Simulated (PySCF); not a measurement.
## Removing an electron from `C[SiH2][SiH2][SiH2]Cl`

Compound: CH9ClSi3.
Z-matrix (Å and degrees, PBE0-D3(BJ)/def2-SVP geometry), rows numbered from 1:
```
C 
Si  1  1.8828
Si  2  2.3505  1  110.06
Si  3  2.3415  2  106.00  1    41.02
Cl  4  2.0899  3  106.09  2    44.47
H   1  1.1009  2  110.27  3   -61.09
H   1  1.1009  2  110.54  3   179.45
H   1  1.1007  2  111.20  3    59.32
H   2  1.4953  1  110.75  3   119.28
H   2  1.4976  1  110.79  3  -120.87
H   3  1.4965  2  111.88  1   160.11
H   3  1.4989  2  112.09  1   -77.74
H   4  1.4937  3  111.27  2   -72.02
H   4  1.4917  3  115.18  2   163.56
```

Level: B3LYP/def2-SVPD (PySCF). Frontier orbitals with their largest atomic shares (Löwdin; up to four atoms above 4 %):

```tsv
orbital	ε (eV)	main atoms
HOMO−3	-9.12	C1 26 %, Si2 26 %, H9 18 %, Si3 8 %
HOMO−2	-8.72	Cl5 66 %, Si4 15 %, H14 8 %, H13 8 %
HOMO−1	-8.27	Si3 27 %, Cl5 22 %, Si2 14 %, C1 8 %
HOMO	-7.65	?
LUMO	-0.88	Si4 31 %, Cl5 19 %, Si3 18 %, H14 7 %
LUMO+1	-0.45	Si3 23 %, Si4 16 %, Si2 14 %, H14 8 %
LUMO+2	-0.18	Si3 27 %, Si4 19 %, Si2 12 %, H13 11 %
```

Question: What vertical ionisation energy does ΔSCF give, and how far is −ε(HOMO) from it?

Answer: ΔSCF: 9.55 eV (921 kJ/mol; threshold wavelength 130 nm); ⟨S²⟩ of the doublet left behind is 0.755, against 0.75 for a pure doublet. −ε(HOMO) is 7.65 eV, 1.90 eV below it. For the exact functional −ε(HOMO) would equal the first vertical ionisation energy; B3LYP (global hybrid, 20 % exact exchange) falls short of its own ΔSCF value by 20 %.

Question: On which atoms does the HOMO lie?

Answer: Si3 (SiH2 silicon) 29 %, Si4 (chlorine-bound silicon) 20 %, Si2 (SiH2 silicon) 18 %, Cl5 (silicon-bound chlorine) 11 %, so no atom holds as much as 40 %. The HOMO−1 lies 0.62 eV lower.

Question: How many of the 10 lowest singlet excitations (vertical TDDFT, same level) lie below the ionisation energy?

Answer: All 10; they run from 5.85 to 7.42 eV.

Question: With α = 115.2 au, estimate the like-pair dispersion coefficient by London's formula C6 = (3/4)α²I.

Answer: I = 0.3508 Eh, so C6 ≈ 3490 au, a rough estimate.

Question: What kinetic energy would electrons from this vertical process carry with He I light (21.218 eV)?

Answer: 21.22 − 9.55 = 11.67 eV.

Question: Shift the occupied levels rigidly so that −ε(HOMO) equals the ΔSCF value. What binding energies result?

Answer: The shift is +1.90 eV: HOMO 9.55, HOMO−1 10.17, HOMO−2 10.62, HOMO−3 11.02 eV. A rigid shift is only a rough guide to the deeper ionisations.

Isolated species at its PBE0-D3(BJ)/def2-SVP geometry (one conformer only).

Cost: a run of the TDDFT B3LYP/def2-SVPD calculation behind this (14 atoms in its input) took 2.3 min of wall time on one thread of Arm Neoverse V2, with a peak memory of 0.92 GiB. The host was shared, so the time is rough.
